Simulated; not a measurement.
One change: `FBOCF` becomes `OBOCF`.

PBE0-D4/def2-TZVP geometries, multiplicity 1. Each molecule was computed in one conformer, which needn't be the lowest.

```
                                                                                  property  `FBOCF`
                                                       HOMO energy (B3LYP/def2-TZVPP) / eV    -9.46
                                                     HOMO energy (ωB97M-V/def2-TZVPP) / eV   -12.10
                                        size of the dipole moment (ωB97M-V/def2-TZVPP) / D     2.20
                                                       LUMO energy (B3LYP/def2-TZVPP) / eV    -0.34
                                            size of the dipole moment (PBE/def2-TZVPP) / D     2.03
ideal-gas entropy at 298 K and 1 bar (rigid rotor, harmonic PBE0-D4/def2-TZVP) / J/(mol·K)      311
```

Task: Give the same properties after the change, and the shifts. (An estimate is asked.)

Result: Computed: 
| property | `OBOCF` | shift |
| --- | --- | --- |
| HOMO energy (B3LYP/def2-TZVPP) / eV | -9.18 | 0.28 |
| HOMO energy (ωB97M-V/def2-TZVPP) / eV | -11.82 | 0.28 |
| size of the dipole moment (ωB97M-V/def2-TZVPP) / D | 1.72 | -0.48 |
| LUMO energy (B3LYP/def2-TZVPP) / eV | 0.25 | 0.59 |
| size of the dipole moment (PBE/def2-TZVPP) / D | 1.64 | -0.39 |
| ideal-gas entropy at 298 K and 1 bar (rigid rotor, harmonic PBE0-D4/def2-TZVP) / J/(mol·K) | 314 | 3 |

With PBE0 the HOMO rises by 0.28 eV and the LUMO rises by 0.58 eV, so the gap widens by about 0.30 eV. PBE moves the HOMO by 0.27 eV and ωB97M-V by 0.28 eV. The zero-point energy changes by 32.6 kJ/mol with +3 modes. Dipoles are sizes alone; their direction can turn.

B3LYP here is the variant with VWN-RPA as its local correlation; programs differ in this.

Positive LUMOs are unbound, so they and the gaps depend on the basis.

Wall-clock times of runs on species here (8 to 9 atoms): PBE0-D4/def2-TZVPP single point (2 runs), 2.7 to 4.8 s each; B97M-V/def2-TZVPP single point (2 runs), 9.5 to 17 s each; wB97M-V/def2-TZVPP single point (2 runs), 9.5 to 18 s each; PBE0-D4/def2-TZVP relaxation (2 runs), 26 to 43 s each; PBE0-D4/def2-TZVP vibrational analysis (2 runs), 1.8 to 2.9 min each. They ran on 2 threads of Arm Neoverse N1 or Arm Neoverse V2. The hosts were shared, so the times are rough. The program was a development build.
